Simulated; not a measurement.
Reaction (redistribution): `CC[Si]SC` + `[SH][Zn][Cl]` → `CS[Si]S` + `C[CH2][Zn][Cl]`

Calculated with an electronic-structure code (gas phase, PBE0-D4/def2-TZVP geometries, no zero-point term in ΔE). CCSD(T)/CBS adds triple-zeta CCSD(T) − MP2 to the extrapolated MP2 energy (def2 sets, frozen cores). This one scheme is used for every species. DFT in def2-TZVPP. B3LYP here is the variant with VWN-RPA as its local correlation; programs differ in this. Scalar relativity is left out up to krypton. One conformer a species, not always the lowest.

```csv
level,ΔE (kcal/mol),difference from CCSD(T)/CBS
B3LYP-D4,-3.0,-1.9
B2PLYP,-3.5,-2.4
r2SCAN,-3.9,-2.8
B3LYP,-4.2,-3.1
MP2/def2-TZVPP,-3.5,-2.4
SCS-MP2/def2-TZVPP,-2.7,-1.6
HF/def2-QZVPP,2.7,3.8
SCS-MP2/def2-QZVPP,-2.0,-0.9
HF/CBS(def2),2.7,3.8
MP2/CBS(def2),-2.5,-1.4
CCSD(T)/CBS,-1.1,0
```

Largest T1 diagnostic among the species: 0.015.

The D4 term adds +1.2 kcal/mol with B3LYP and +0.8 kcal/mol with PBE0; it sums over pairs of atoms, weighted by their polarisabilities, and B3LYP, whose exchange is more repulsive, gets the larger term. From PBE to PBE0 (25 % exact exchange), in def2-TZVPP and without D4, ΔE moves by +2.0 kcal/mol.

CCSD(T)/CBS has its own doubt, a few kJ/mol, so smaller differences from it don't rank the levels.

Wall-clock times of runs on species here (4 to 13 atoms): PBE0-D4/def2-TZVPP single point (4 runs), 1.2 to 3.7 s each on 2 to 4 threads; CCSD(T)/def2-TZVPP single point (2 runs), 8 s to 3.3 min each on 2 to 4 threads, plus one NVIDIA H100 GPU for one of the runs. They ran on AMD EPYC 7R13 or Arm Neoverse V2. The hosts and some GPUs were shared, so the times are rough. The program was a development build.
